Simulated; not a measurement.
CH4O3Si (`O=C[SiH](O)O`). Total charge 0; spin multiplicity 1.

Z-matrix (Å, degrees):
```
Si
C 1 1.928
O 1 1.632 2 102.1
O 1 1.635 2 111.4 3 121.5
H 1 1.477 2 112.1 3 -121.2
O 2 1.212 1 118.0 3 -0.9
H 2 1.114 1 123.2 3 180.0
H 3 0.965 1 112.2 2 0.2
H 4 0.959 1 118.2 2 -71.1
```

What are the harmonic wavenumbers in cm⁻¹ at PBE0-D4/def2-TZVP (finite differences of forces, unscaled)? (An estimate is asked.)

Computed: 85, 172, 211, 264, 337, 429, 458, 625, 755, 796, 836, 902, 916, 935, 990, 1385, 1758, 2264, 2862, 3817, 3917.

Is this a minimum?

Yes, all 21 modes are real.

Give the ideal-gas thermochemistry at 298.15 K and 1 bar (rigid rotor, harmonic oscillator; point group C1, symmetry number 1).

Zero-point energy 147.8 kJ/mol; H(298) − E = 167.9 kJ/mol; entropy 335.0 J/(mol·K), of which translation 165.3, rotation 110.0, vibration 59.7; G(298) − E = 68.0 kJ/mol. Modes under 100 cm⁻¹ are hindered rotations or soft bends, so the harmonic entropy is rough.

And at 400, 500, 600, 800 and 1000 K?


```json
{"T (K)": "400", "H − E (kJ/mol)": "179.4", "S (J/mol/K)": "367.9", "G − E (kJ/mol)": "32.2"}
{"T (K)": "500", "H − E (kJ/mol)": "192.2", "S (J/mol/K)": "396.4", "G − E (kJ/mol)": "-6.0"}
{"T (K)": "600", "H − E (kJ/mol)": "206.1", "S (J/mol/K)": "421.8", "G − E (kJ/mol)": "-47.0"}
{"T (K)": "800", "H − E (kJ/mol)": "236.4", "S (J/mol/K)": "465.3", "G − E (kJ/mol)": "-135.8"}
{"T (K)": "1000", "H − E (kJ/mol)": "269.2", "S (J/mol/K)": "501.8", "G − E (kJ/mol)": "-232.6"}
```

Wall-clock times of runs on this molecule (9 atoms): PBE0-D4/def2-TZVP relaxation, 40 s; PBE0-D4/def2-TZVP vibrational analysis, 2.1 min. They ran on 2 threads of Arm Neoverse V2. The hosts were shared with other jobs. The program was a development build.
